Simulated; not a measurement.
Start from `BCC(=N)N` and change one atom or group to get `N=C(N)Br`.

PBE0-D4/def2-TZVP geometries, multiplicity 1. Each molecule was computed in one conformer, which needn't be the lowest.

Scalar relativity is left out up to krypton.

```csv
property,`BCC(=N)N`
HOMO–LUMO gap (ωB97M-V/def2-TZVPP) / eV,9.67
size of the dipole moment (PBE/def2-TZVPP) / D,2.81
LUMO energy (PBE/def2-TZVPP) / eV,-2.58
HOMO energy (PBE0/def2-TZVPP) / eV,-7.02
HOMO–LUMO gap (PBE/def2-TZVPP) / eV,3.14
HOMO–LUMO gap (B3LYP/def2-TZVPP) / eV,4.99
```

Give the same properties after the change, and the shifts. (Estimate.)

The program gave:
```csv
property,`N=C(N)Br`,shift
HOMO–LUMO gap (ωB97M-V/def2-TZVPP) / eV,11.64,1.97
size of the dipole moment (PBE/def2-TZVPP) / D,3.86,1.05
LUMO energy (PBE/def2-TZVPP) / eV,-1.10,1.48
HOMO energy (PBE0/def2-TZVPP) / eV,-7.65,-0.63
HOMO–LUMO gap (PBE/def2-TZVPP) / eV,5.25,2.11
HOMO–LUMO gap (B3LYP/def2-TZVPP) / eV,6.99,2.00
```

With PBE0 the HOMO falls by 0.63 eV and the LUMO rises by 1.45 eV, so the gap widens by about 2.08 eV. PBE moves the HOMO by -0.63 eV and ωB97M-V by -0.59 eV. Dipoles are sizes alone; their direction can turn.

B3LYP here is the variant with VWN-RPA as its local correlation; programs differ in this.

Spin–orbit coupling is left out; it splits and shifts lone-pair levels of the heavy atoms by tenths of an eV.

Positive LUMOs are unbound, so they and the gaps depend on the basis.

Wall-clock times of runs on species here (7 to 12 atoms): PBE0-D4/def2-TZVPP single point (2 runs), 1.7 to 2.4 s each; B97M-V/def2-TZVPP single point, 4.7 s; wB97M-V/def2-TZVPP single point (2 runs), 6 to 9.5 s each; PBE0-D4/def2-TZVP relaxation (2 runs), 15 to 85 s each; PBE0-D4/def2-TZVP vibrational analysis, 52 s. They ran on 4 threads of Arm Neoverse V1 (where recorded). Some hosts were shared, and the program was a development build.
